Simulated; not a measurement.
`C[SiH](F)N[SiH2]O` + `N[SiH](O)[SiH2][SiH3]` → `C[SiH](F)N[SiH](O)O` + `N[SiH2][SiH2][SiH3]`  (redistribution)

Isolated molecules relaxed with PBE0-D4/def2-TZVP; ΔE leaves out vibrations. CBS: MP2 limit from def2 TZ/QZ plus the TZ coupled-cluster correction, frozen cores. DFT in def2-TZVPP. Each species was taken in one conformer, which may not be the lowest.

`C[SiH](F)N[SiH2]O`:

Z-matrix (Å, degrees):
```
C
Si 1 1.849
H 1 1.093 2 110.8
H 1 1.092 2 110.4 3 -119.6
H 1 1.092 2 111.0 3 120.4
F 2 1.607 1 108.0 3 63.9
N 2 1.716 1 110.1 3 -56.6
H 2 1.483 1 114.1 3 -179.8
Si 7 1.724 2 128.3 1 23.5
H 7 1.010 2 116.3 1 -163.6
O 9 1.645 7 112.4 2 51.7
H 9 1.480 7 112.2 2 -63.9
H 9 1.487 7 105.7 2 174.9
H 11 0.959 9 117.3 7 53.5
```

`N[SiH](O)[SiH2][SiH3]`:

Z-matrix (Å, degrees):
```
Si
O 1 1.652
Si 1 2.341 2 102.3
N 1 1.711 2 112.7 3 -124.0
H 1 1.491 2 111.4 3 119.8
H 2 0.960 1 116.5 3 172.7
Si 3 2.337 1 111.2 2 44.5
H 3 1.493 1 109.7 2 -76.6
H 3 1.492 1 109.4 2 165.9
H 4 1.006 1 123.4 2 74.3
H 4 1.005 1 121.3 2 -126.3
H 7 1.486 3 110.1 1 -64.7
H 7 1.489 3 109.8 1 54.9
H 7 1.489 3 111.4 1 174.7
```

`C[SiH](F)N[SiH](O)O`:

Z-matrix (Å, degrees):
```
C
Si 1 1.850
H 1 1.093 2 111.2
H 1 1.092 2 110.5 3 119.9
H 1 1.093 2 110.7 3 -120.6
F 2 1.616 1 108.9 3 -62.6
N 2 1.712 1 110.9 3 56.2
H 2 1.480 1 112.9 3 -177.6
Si 7 1.727 2 126.4 1 -177.4
H 7 1.010 2 116.8 1 -1.5
O 9 1.636 7 106.3 2 14.5
O 9 1.638 7 109.5 2 140.3
H 9 1.472 7 115.0 2 -103.1
H 11 0.960 9 118.5 7 38.8
H 12 0.958 9 118.2 7 -56.9
```

`N[SiH2][SiH2][SiH3]`:

```xyz
13

N     0.462   -1.968   -1.910
Si    0.209   -1.370   -0.314
Si    0.045    0.964   -0.362
Si   -0.405    1.790    1.779
H    -0.134   -1.656   -2.661
H     0.733   -2.929   -2.046
H     1.376   -1.785    0.511
H    -1.009   -1.888    0.386
H    -1.065    1.369   -1.275
H     1.303    1.572   -0.880
H     0.684    1.400    2.716
H    -1.685    1.225    2.285
H    -0.512    3.274    1.772
```

```csv
level,ΔE (kJ/mol)
r2SCAN,-13.7
HF/def2-QZVPP,-12.8
```

Q: What does CCSD(T)/CBS give? (An estimate is asked.)

A: the program gave: -11.3 kJ/mol. The listed levels differ from it by -2.4, -1.5 kJ/mol.

Largest T1 diagnostic among the species: 0.013.

CCSD(T)/CBS has its own doubt, a few kJ/mol and more with outer-core shells, so smaller differences from it don't rank the levels.

Wall-clock times of runs on species here (13 to 15 atoms): PBE0-D4/def2-TZVPP single point (4 runs), 2.1 to 4.4 s each on 2 to 4 threads, plus one NVIDIA H100 GPU for 3 of the runs; MP2/def2-QZVPP single point (4 runs), 3.9 to 27 s each on 2 to 4 threads, plus one NVIDIA H100 GPU for 3 of the runs; CCSD(T)/def2-TZVPP single point (4 runs), 4.3 s to 2.7 min each on 2 to 4 threads, plus one NVIDIA H100 GPU for 3 of the runs; PBE0-D4/def2-TZVP relaxation (4 runs), 37 to 66 s each on 2 to 4 threads, plus one NVIDIA H100 GPU for 3 of the runs. They ran on AMD EPYC 7R13 or Arm Neoverse V2. The hosts and some GPUs were shared with other jobs. The program was a development build.
